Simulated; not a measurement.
Reactions of C2H7BS (`CBCS`).

Gas-phase electronic energies from the program, PBE0-D4/def2-TZVP geometries. CCSD(T)/CBS adds triple-zeta CCSD(T) − MP2 to the extrapolated MP2 energy (def2 sets, frozen cores). This one scheme is used for every species, atoms too. Functionals use def2-TZVPP. B3LYP here is the variant with VWN-RPA as its local correlation; programs differ in this. Open shells (•) are unrestricted, without spin–orbit coupling. Spin–orbit coupling would lower the free atoms: a little for B, C, S. One conformer a species, not always the lowest. Close contacts that the SMILES don't draw, and that count in the energies: S···B 2.15 Å in `CBCS`.

```json
{"reaction": "`CBCS` + `NC[SiH3]` → `CBNC[SiH3]` + CH₃SH", "B3LYP-D4 (kJ/mol)": "-133", "r2SCAN-D4 (kJ/mol)": "-121", "ωB97X-V (kJ/mol)": "-127", "CCSD/CBS(def2) (kJ/mol)": "-129"}
{"reaction": "`CBCS` + `C=N` → `C=NBC` + CH₃SH", "B3LYP-D4 (kJ/mol)": "-103", "r2SCAN-D4 (kJ/mol)": "-93", "ωB97X-V (kJ/mol)": "-89", "CCSD/CBS(def2) (kJ/mol)": "-89"}
{"reaction": "`CBCS` + H₂ → `BC` + CH₃SH", "B3LYP-D4 (kJ/mol)": "3", "r2SCAN-D4 (kJ/mol)": "18", "ωB97X-V (kJ/mol)": "2", "CCSD/CBS(def2) (kJ/mol)": "-2"}
{"reaction": "`CBCS` + `OB[SiH3]` → `COB[SiH3]` + `BCS`", "B3LYP-D4 (kJ/mol)": "112", "r2SCAN-D4 (kJ/mol)": "129", "ωB97X-V (kJ/mol)": "112", "CCSD/CBS(def2) (kJ/mol)": "115"}
{"reaction": "`CBCS` + CH₃OH → `COBCS` + CH₄", "B3LYP-D4 (kJ/mol)": "-145", "r2SCAN-D4 (kJ/mol)": "-134", "ωB97X-V (kJ/mol)": "-138", "CCSD/CBS(def2) (kJ/mol)": "-139"}
{"reaction": "`CBCS` + `N=CBO` → `OB/C=N/CS` + `BC`", "B3LYP-D4 (kJ/mol)": "75", "r2SCAN-D4 (kJ/mol)": "89", "ωB97X-V (kJ/mol)": "79", "CCSD/CBS(def2) (kJ/mol)": "80"}
{"reaction": "`CBCS` + HCl → `SCBCl` + CH₄", "B3LYP-D4 (kJ/mol)": "-83", "r2SCAN-D4 (kJ/mol)": "-74", "ωB97X-V (kJ/mol)": "-82", "CCSD/CBS(def2) (kJ/mol)": "-81"}
{"reaction": "`CBCS` → B• + 2 C• + 7 H• + S•", "B3LYP-D4 (kJ/mol)": "4009", "r2SCAN-D4 (kJ/mol)": "4032", "ωB97X-V (kJ/mol)": "4012", "CCSD/CBS(def2) (kJ/mol)": "3942"}
{"reaction": "`CBCS` + `N[SiH](O)F` → `CBO[SiH](N)F` + CH₃SH", "B3LYP-D4 (kJ/mol)": "-123", "r2SCAN-D4 (kJ/mol)": "-109", "ωB97X-V (kJ/mol)": "-119", "CCSD/CBS(def2) (kJ/mol)": "-120"}
```

**Question.** Give the CCSD(T)/CBS values in the same order. (An estimate is asked.)

**Answer.** Computed: -125, -84, 9, 122, -136, 86, -77, 3994, -113 kJ/mol.

Largest T1 diagnostic: 0.014, for `OB[SiH3]`.

Wall-clock times of runs on species here (2 to 15 atoms): PBE0-D4/def2-TZVPP single point (20 runs), 0.05 to 6.5 s each on 2 to 4 threads, plus one NVIDIA H100 GPU for one of the runs; r2SCAN-D4/def2-TZVPP single point (20 runs), 0.2 to 9.5 s each on 2 to 4 threads, plus one NVIDIA H100 GPU for one of the runs; PBE0-D4/def2-TZVP relaxation (20 runs), 0.15 s to 2 min each on 2 to 4 threads, plus one NVIDIA H100 GPU for one of the runs; PBE0-D4/def2-TZVP vibrational analysis (16 runs), 0.15 s to 3.7 min each on 2 to 4 threads. They ran on various AMD EPYC, Arm Neoverse and Intel Xeon processors (where recorded). Some hosts and some GPUs were shared, and the program was a development build.
